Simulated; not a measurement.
Coupled-cluster diagnostics for trans-NiI2(SMe2)2 (C₄H₁₂I₂NiS₂).

Geometry of the singlet (PBE-D4/def2-SVP):

Cartesian coordinates in Å:
```
Ni 0.015 0.074 -0.071
I -0.896 -1.927 -1.310
S 2.051 -0.762 0.206
C 2.848 -0.221 -1.343
C 2.232 -2.569 -0.002
H 2.283 -0.611 -2.212
H 3.894 -0.584 -1.356
H 2.828 0.885 -1.334
H 1.829 -2.914 -0.972
H 3.310 -2.800 0.105
H 1.662 -3.045 0.817
I 0.978 2.146 0.997
S -2.052 0.862 -0.249
C -2.320 2.618 0.181
C -2.779 0.107 1.246
H -1.902 2.870 1.173
H -3.414 2.796 0.137
H -1.808 3.222 -0.591
H -2.204 0.415 2.141
H -3.837 0.425 1.332
H -2.719 -0.988 1.106
```

In the def2 sets I takes a core potential; there is no spin–orbit coupling. Correlated methods freeze 27 core orbitals; core or outer-core shells of Ni, I are correlated, in sets that lack core-valence functions. At PBE0-D4/def2-TZVP a triplet of charge 0 lies 0.16 eV below the restricted singlet, each at its own geometry.

**Question.** Estimate the CCSD(T) correlation energy, the shares of MP2 and (T), T1 and the reference's ⟨S²⟩ for: charge 0, singlet, own geometry in def2-SVP; and the rough time on 2 threads of AMD EPYC 7R13 on a shared host and a share (18 GiB) of an NVIDIA H100 80GB HBM3.

**Answer.** 
```json
{"state": "charge 0, singlet, own geometry", "basis": "def2-SVP", "correlation (eV)": "-45.702", "MP2 share (%)": "90.4", "(T) share (%)": "3.6", "T1": "0.030", "⟨S²⟩ (pure)": "0.00 (0.00)", "wall time": "28 s", "remarks": "restricted SCF unstable"}
```
Customary marks for T1 are 0.02 (closed shells), 0.045 (open shells) and about 0.05 (3d metals). T1 exceeds 0.02 in 1 of 1 rows and 0.045 in 0; the higher it lies, the less the single-reference result can be trusted.
